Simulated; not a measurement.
Species: Rn3+. Configuration: [Hg] 6p2.5 7p0.5 (fractional occupations, a model configuration). Calculated with a radial shooting solver on a logarithmic mesh with Libxc functionals: non-relativistic Kohn-Sham, PBEsol, spin-polarised, spherical densities, point nucleus; open shells are filled with parallel spins first (spin-orbit coupling, left out, can overturn this in heavy ions); relativity is left out, which matters for an element this heavy.

Unscreened Slater integrals over Kohn-Sham orbitals (cm^-1). They are taken over the spin-up orbitals. Empty in this configuration: 6d.

integral,value
"F0(7p,7p)",42870
"F2(7p,7p)",23748
"F0(7p,6p)",52426
"F2(7p,6p)",16716
"G0(7p,6p)",3084.1
"G2(7p,6p)",4515.8
"F0(7p,6s)",53275
"G1(7p,6s)",5141.1
"F0(7p,5d)",56487
"F2(7p,5d)",8817.9
"G1(7p,5d)",2003.4
"G3(7p,5d)",2080.8
"F0(7p,6d)",49860
"F2(7p,6d)",20684
"G1(7p,6d)",9183.4
"G3(7p,6d)",7986.8
"F0(6p,6p)",90270
"F2(6p,6p)",50057
"F0(6p,6s)",94950
"G1(6p,6s)",65297
"F0(6p,5d)",109870
"F2(6p,5d)",35695
"G1(6p,5d)",10676
"G3(6p,5d)",10234
"F0(6p,6d)",76461
"F2(6p,6d)",38865
"G1(6p,6d)",44020
"G3(6p,6d)",28031
"F0(6s,6s)",100780
"F0(6s,5d)",120560
"G2(6s,5d)",15698
"F0(6s,6d)",78824
"G2(6s,6d)",28633
"F0(5d,5d)",186690
"F2(5d,5d)",98920
"F4(5d,5d)",66932
"F0(5d,6d)",86351
"F2(5d,6d)",20848
"F4(5d,6d)",9316.4
"G0(5d,6d)",4266.8
"G2(5d,6d)",5587.5
"G4(5d,6d)",4739.4
"F0(6d,6d)",68346
"F2(6d,6d)",37303
"F4(6d,6d)",25391

Derived for the open shells (J is the average intra-shell exchange parameter used in DFT+U). 6p: J = F2/5 = 10010 cm^-1. 7p: J = F2/5 = 4750 cm^-1.

Timing: the run behind this took 0.38 s of wall time on one thread (processor not recorded).
